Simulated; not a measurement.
Ac I, 89 electrons, occupied as [Rn] 6d1 7s2.

Calculated with a radial shooting solver on a logarithmic mesh with Libxc functionals: Dirac Kohn-Sham, PBEsol, spin-unpolarised, spherical densities, finite nucleus; open shells fill j = l - 1/2 first; Fermi nuclear charge, rms radius 5.6697 fm.

Energy parts (eV):
| part | energy |
|---|---|
| total | -701155.73 |
| kinetic | 843298.40 |
| electron-nucleus | -1795967.15 |
| Hartree | 263590.23 |
| exchange-correlation | -12077.21 |

Orbitals (lengths in bohr, moments of r in powers of bohr):
orbital  occ.  eigenvalue (eV)   <1/r>       <r^4>  small-component weight
1s1/2       2        -106722.1   115.6   2.339e-07                1.18e-01
2s1/2       2        -19682.97   29.02  0.00003226                2.76e-02
2p1/2       2        -18976.15   29.00  0.00001860                2.77e-02
2p3/2       4        -15728.38   21.93  0.00003336                2.38e-02
3s1/2       2        -4907.043   10.59    0.001151                9.42e-03
3p1/2       2        -4582.295   10.51   0.0009808                9.38e-03
3p3/2       4        -3840.805   8.647    0.001503                8.21e-03
3d3/2       4        -3313.751   8.551   0.0009606                8.10e-03
3d5/2       6        -3160.695   8.162    0.001087                7.81e-03
4s1/2       2        -1218.313   4.534     0.02387                3.37e-03
4p1/2       2        -1072.907   4.427     0.02451                3.27e-03
4p3/2       4        -882.8721   3.784     0.03636                2.82e-03
4d3/2       4        -647.6986   3.600     0.03913                2.61e-03
4d5/2       6        -612.4565   3.463     0.04374                2.50e-03
4f5/2       6        -304.1793   3.180     0.05060                2.16e-03
4f7/2       8        -295.3027   3.129     0.05348                2.11e-03
5s1/2       2        -261.0435   1.982      0.4606                1.04e-03
5p1/2       2        -206.1713   1.869      0.5670                9.47e-04
5p3/2       4        -163.4455   1.634      0.8532                7.97e-04
5d3/2       4         -83.2015   1.403       1.581                6.11e-04
5d5/2       6         -77.0192   1.353       1.793                5.79e-04
6s1/2       2         -40.2105  0.8250       11.90                2.42e-04
6p1/2       2         -24.9957  0.7238       20.30                1.90e-04
6p3/2       4         -18.2742  0.6278       34.14                1.48e-04
6d3/2       1          -2.4307  0.3753       387.5                5.22e-05
6d5/2       0          -2.0562  0.3537       497.4                4.62e-05
7s1/2       2          -3.9221  0.2890       687.9                3.19e-05

The highest occupied level is 6d3/2 at -2.431 eV. The electron density at the nucleus is 4.839e+06 e/bohr^3.

Cost: the run behind this took 0.21 s on one thread of Arm Neoverse V1. The host was shared, so the time is rough.
